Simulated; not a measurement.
Reaction (formal exchange of groups at a B–C bond): `BC1CC1` + `C=N[SiH2]Br` → `B[SiH](Br)N=C` + `C1CC1`

Isolated molecules relaxed with PBE0-D4/def2-TZVP; ΔE leaves out vibrations. CCSD(T)/CBS adds triple-zeta CCSD(T) − MP2 to the extrapolated MP2 energy (def2 sets, frozen cores). DFT in def2-TZVPP. B3LYP here is the variant with VWN-RPA as its local correlation; programs differ in this. HSE06 is defined as in plane-wave codes. For Br outer-core shells are correlated without core-valence functions, which leaves a few kJ/mol of doubt a bond. Scalar relativity is left out up to krypton. One conformer a species, not always the lowest. Close contacts that the SMILES don't draw, and that count in the energies: Br···B 2.40 Å in `B[SiH](Br)N=C`.

```json
{"level": "LDA (SPW92)", "ΔE (kcal/mol)": "1.4", "difference from CCSD(T)/CBS": "-8.2"}
{"level": "PBE-D4", "ΔE (kcal/mol)": "3.1", "difference from CCSD(T)/CBS": "-6.5"}
{"level": "revPBE-D4", "ΔE (kcal/mol)": "3.9", "difference from CCSD(T)/CBS": "-5.7"}
{"level": "r2SCAN-D4", "ΔE (kcal/mol)": "6.5", "difference from CCSD(T)/CBS": "-3.1"}
{"level": "B97M-V", "ΔE (kcal/mol)": "7.7", "difference from CCSD(T)/CBS": "-1.9"}
{"level": "PBE0-D4", "ΔE (kcal/mol)": "5.7", "difference from CCSD(T)/CBS": "-3.9"}
{"level": "B3LYP-D4", "ΔE (kcal/mol)": "8.4", "difference from CCSD(T)/CBS": "-1.2"}
{"level": "r2SCANh-D4", "ΔE (kcal/mol)": "7.1", "difference from CCSD(T)/CBS": "-2.5"}
{"level": "r2SCAN0-D4", "ΔE (kcal/mol)": "7.9", "difference from CCSD(T)/CBS": "-1.7"}
{"level": "HSE06-D4", "ΔE (kcal/mol)": "5.6", "difference from CCSD(T)/CBS": "-4.0"}
{"level": "BHLYP-D4", "ΔE (kcal/mol)": "11.2", "difference from CCSD(T)/CBS": "1.6"}
{"level": "CAM-B3LYP-D4", "ΔE (kcal/mol)": "10.0", "difference from CCSD(T)/CBS": "0.4"}
{"level": "ωB97X-V", "ΔE (kcal/mol)": "9.4", "difference from CCSD(T)/CBS": "-0.2"}
{"level": "ωB97M-V", "ΔE (kcal/mol)": "9.1", "difference from CCSD(T)/CBS": "-0.5"}
{"level": "B2PLYP", "ΔE (kcal/mol)": "9.9", "difference from CCSD(T)/CBS": "0.3"}
{"level": "PBE-QIDH", "ΔE (kcal/mol)": "8.6", "difference from CCSD(T)/CBS": "-1.0"}
{"level": "PBE", "ΔE (kcal/mol)": "3.6", "difference from CCSD(T)/CBS": "-6.0"}
{"level": "revPBE", "ΔE (kcal/mol)": "4.5", "difference from CCSD(T)/CBS": "-5.1"}
{"level": "r2SCAN", "ΔE (kcal/mol)": "6.6", "difference from CCSD(T)/CBS": "-3.0"}
{"level": "PBE0", "ΔE (kcal/mol)": "6.1", "difference from CCSD(T)/CBS": "-3.5"}
{"level": "B3LYP", "ΔE (kcal/mol)": "9.2", "difference from CCSD(T)/CBS": "-0.4"}
{"level": "r2SCANh", "ΔE (kcal/mol)": "7.2", "difference from CCSD(T)/CBS": "-2.4"}
{"level": "r2SCAN0", "ΔE (kcal/mol)": "8.0", "difference from CCSD(T)/CBS": "-1.6"}
{"level": "HSE06", "ΔE (kcal/mol)": "6.1", "difference from CCSD(T)/CBS": "-3.5"}
{"level": "BHLYP", "ΔE (kcal/mol)": "12.2", "difference from CCSD(T)/CBS": "2.6"}
{"level": "LC-ωPBE", "ΔE (kcal/mol)": "8.0", "difference from CCSD(T)/CBS": "-1.6"}
{"level": "RPA@PBE/def2-TZVPP", "ΔE (kcal/mol)": "9.5", "difference from CCSD(T)/CBS": "-0.1"}
{"level": "HF/def2-SVP", "ΔE (kcal/mol)": "16.7", "difference from CCSD(T)/CBS": "7.1"}
{"level": "MP2/def2-SVP", "ΔE (kcal/mol)": "11.0", "difference from CCSD(T)/CBS": "1.4"}
{"level": "CCSD/def2-SVP", "ΔE (kcal/mol)": "10.7", "difference from CCSD(T)/CBS": "1.1"}
{"level": "CCSD(T)/def2-SVP", "ΔE (kcal/mol)": "9.9", "difference from CCSD(T)/CBS": "0.3"}
{"level": "HF/def2-TZVPP", "ΔE (kcal/mol)": "17.9", "difference from CCSD(T)/CBS": "8.3"}
{"level": "SCS-MP2/def2-TZVPP", "ΔE (kcal/mol)": "11.6", "difference from CCSD(T)/CBS": "2.0"}
{"level": "CCSD/def2-TZVPP", "ΔE (kcal/mol)": "10.6", "difference from CCSD(T)/CBS": "1.0"}
{"level": "CCSD(T)/def2-TZVPP", "ΔE (kcal/mol)": "9.3", "difference from CCSD(T)/CBS": "-0.3"}
{"level": "HF/def2-QZVPP", "ΔE (kcal/mol)": "18.2", "difference from CCSD(T)/CBS": "8.6"}
{"level": "MP2/def2-QZVPP", "ΔE (kcal/mol)": "10.6", "difference from CCSD(T)/CBS": "1.0"}
{"level": "SCS-MP2/def2-QZVPP", "ΔE (kcal/mol)": "12.0", "difference from CCSD(T)/CBS": "2.4"}
{"level": "HF/CBS(def2)", "ΔE (kcal/mol)": "18.2", "difference from CCSD(T)/CBS": "8.6"}
{"level": "CCSD/CBS(def2)", "ΔE (kcal/mol)": "10.9", "difference from CCSD(T)/CBS": "1.3"}
{"level": "CCSD(T)/CBS", "ΔE (kcal/mol)": "9.6", "difference from CCSD(T)/CBS": "0"}
```

Largest T1 diagnostic among the species: 0.013.

From BLYP to BHLYP (50 % exact exchange), in def2-TZVPP and without D4, ΔE moves by +4.5 kcal/mol. Leaving LDA and LC-ωPBE aside and taking each functional with its dispersion term where it has one, the values spread over 8.1 kcal/mol, from PBE-D4 to BHLYP-D4. LDA lies −2.2 kcal/mol from PBE without D4. The D4 term adds −0.8 kcal/mol with B3LYP and −0.4 kcal/mol with PBE0; it sums over pairs of atoms, weighted by their polarisabilities, and B3LYP, whose exchange is more repulsive, gets the larger term.

CCSD(T)/CBS has its own doubt, a few kJ/mol and more with outer-core shells, so smaller differences from it don't rank the levels.

Wall times of runs on species here (8 to 11 atoms): revPBE-D4/def2-TZVPP single point (4 runs), 1.3 to 2.6 s each; BHLYP-D4/def2-TZVPP single point (4 runs), 1.9 to 3.2 s each; CCSD(T)/def2-SVP single point (4 runs), 1.5 to 7 s each; r2SCAN-D4/def2-TZVPP single point (4 runs), 3.2 to 6 s each; wB97M-V/def2-TZVPP single point (4 runs), 7.5 to 13 s each; PBE0-D4/def2-TZVP vibrational analysis (4 runs), 72 s to 2.6 min each. They ran on 2 to 4 threads of Arm Neoverse V1 or Arm Neoverse V2 (where recorded). Some hosts were shared, and the program was a development build.
